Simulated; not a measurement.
Q: All-electron atom: Lr II in [Rn] 5f9.5 6d4 7s1.5 7p1 (fractional occupations, a model configuration). Method: scalar-relativistic Kohn-Sham, r2SCAN, spin-polarised, spherical densities, finite nucleus; open shells are filled with parallel spins first (spin-orbit coupling, left out, can overturn this in heavy ions); meta-GGA in the generalised Kohn-Sham scheme; Fermi nuclear charge, rms radius 5.95 fm (estimated from 0.836 A^(1/3) + 0.57 fm); computed with a radial shooting solver on a logarithmic mesh with Libxc functionals. Some entries of the table are withheld. Estimate them.

| orbital | occ. | eigenvalue (Ry) | r(max) (bohr) |
|---|---|---|---|
| 1s up | 1 | -11315.00 | 0.006490 |
| 1s down | 1 | -11315.00 | 0.006490 |
| 2s up | 1 | -2219.475 | 0.04014 |
| 2s down | 1 | -2219.461 | 0.04014 |
| 2p up | 3 | -1758.339 | 0.03566 |
| 2p down | 3 | -1758.325 | 0.03566 |
| 3s up | 1 | -583.5825 | 0.1147 |
| 3s down | 1 | -583.4872 | 0.1147 |
| 3p up | 3 | -458.4173 | 0.1205 |
| 3p down | 3 | -458.3132 | 0.1205 |
| 3d up | 5 | -368.1786 | 0.09928 |
| 3d down | 5 | -368.0921 | 0.09927 |
| 4s up | 1 | -161.0506 | 0.2542 |
| 4s down | 1 | -161.0004 | 0.2543 |
| 4p up | 3 | -120.2576 | 0.2774 |
| 4p down | 3 | -120.2280 | 0.2774 |
| 4d up | 5 | -85.69876 | 0.2798 |
| 4d down | 5 | -85.65762 | 0.2799 |
| 4f up | 7 | -51.52268 | 0.2387 |
| 4f down | 7 | -51.43722 | 0.2388 |
| 5s up | 1 | -40.23088 | 0.5155 |
| 5s down | 1 | -39.96024 | 0.5146 |
| 5p up | 3 | -27.07885 | 0.5787 |
| 5p down | 3 | -26.73195 | 0.5775 |
| 5d up | 5 | -14.93506 | 0.6402 |
| 5d down | 5 | -14.55204 | 0.6389 |
| 6s up | 1 | -7.60175 | 1.048 |
| 6s down | 1 | -7.28116 | 1.049 |
| 6p up | 3 | -4.16287 | 1.253 |
| 6p down | 3 | -3.84172 | 1.251 |
| 5f up | 7 | -3.59997 | (1) |
| 5f down | 2.5 | -3.21558 | (2) |
| 6d up | 4 | (3) | 1.659 |
| 7s up | 1 | -1.26825 | 2.423 |
| 7s down | 0.5 | -0.97651 | 2.546 |
| 6d down | 0 | (4) | 1.649 |
| 7p up | 1 | (5) | 3.216 |
| 7p down | 0 | (6) | 3.299 |

A: 
(1) 5f up r(max) (bohr): 0.7398
(2) 5f down r(max) (bohr): 0.7398
(3) 6d up eigenvalue (Ry): -1.29194
(4) 6d down eigenvalue (Ry): -0.95593
(5) 7p up eigenvalue (Ry): -0.63384
(6) 7p down eigenvalue (Ry): -0.44058

The calculation behind this took 0.48 s on one thread (processor not recorded).
